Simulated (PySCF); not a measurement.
Compound: C5H6Cl2.
Atom-mapped SMILES: `[CH2:1]=[CH:2][C:3](=[CH2:4])[CH:5]([Cl:6])[Cl:7]` (hydrogens: H8, H9 on C1; H10 on C2; H11, H12 on C4; H13 on C5)

Structure used (PBE0-D3(BJ)/def2-SVP), in Å, numbered top down from 1:
```xyz
13
C5H6Cl2 angstrom
C      1.412   -1.403    0.396
C      1.051   -0.289   -0.251
C     -0.239    0.401   -0.175
C     -0.464    1.518   -0.889
C     -1.356   -0.102    0.694
Cl    -0.915   -0.095    2.426
Cl    -1.920   -1.722    0.193
H      2.410   -1.824    0.257
H      0.738   -1.927    1.077
H      1.774    0.190   -0.921
H      0.311    1.932   -1.539
H     -1.419    2.048   -0.847
H     -2.228    0.555    0.607
```

Level of theory: TDDFT wB97X-D/def2-SVPD, vertical, gas phase, core orbitals frozen in the response in PySCF 2.14.0, density-fitted response routines.

Ground-to-excited transition dipoles (e·a0, same axes as the geometry; the sign carries no meaning), for the states with f of 0.002 or more among the lowest 10:

```csv
state,E (eV),μx,μy,μz
S1,5.675,-0.689,1.460,-0.754
S4,6.742,-0.150,0.440,-0.253
S5,6.804,0.546,-0.162,-0.128
S6,6.936,0.062,0.070,-0.078
S7,7.055,0.059,0.093,0.131
S9,7.259,0.119,0.430,-0.366
S10,7.315,-0.038,-0.059,-0.085
```

(1) What oscillator strength does each state have?

(2) Label these states by symmetry in Cs.

(3) Which bond between heavy atoms lies closest to the direction of the S1 transition dipole?

(4) What angle do the transition dipoles of S1 and S9 make?

(5) What peak molar absorption coefficient would the strongest computed level give as a lone Gaussian band 0.5 eV wide at half height?

Results:

(1) f = (2/3) ΔE |μ|² with ΔE in hartree (27.2114 eV).

| state | \|μ\|² (au) | \|μ\| (D) | f |
| --- | --- | --- | --- |
| S1 | 3.174 | 4.53 | 0.441 |
| S4 | 0.280 | 1.34 | 0.046 |
| S5 | 0.341 | 1.48 | 0.057 |
| S6 | 0.015 | 0.31 | 0.003 |
| S7 | 0.029 | 0.43 | 0.005 |
| S9 | 0.333 | 1.47 | 0.059 |
| S10 | 0.012 | 0.28 | 0.002 |

(2) From a totally symmetric ground state, an allowed state transforms like the component of the dipole operator along its μ. Polarised normal to the mirror plane, so A″: S7 and S10. Polarised in the mirror plane, so A′: S1, S4, S5, S6 and S9.

(3) C1–C2, at 8° from it; next C3–C4 at 14°.

(4) |cos θ| = |μa·μb| / (|μa| |μb|) = 0.80, so θ ≈ 37° (taken between 0 and 90°, since the signs are arbitrary).

(5) ε(max) = 2.175×10⁸ f / FWHM, with the width in cm⁻¹. S1: 2.175×10⁸ × 0.4413 / 4033 ≈ 24000 L mol⁻¹ cm⁻¹.

The vertical ionisation energy (ΔSCF) is 9.15 eV, 1.84 eV above S10.

One conformer stands for the species.

Cost: the TDDFT wB97X-D/def2-SVPD run behind this (13 atoms in its input) took 1.7 min on one thread (processor not recorded).
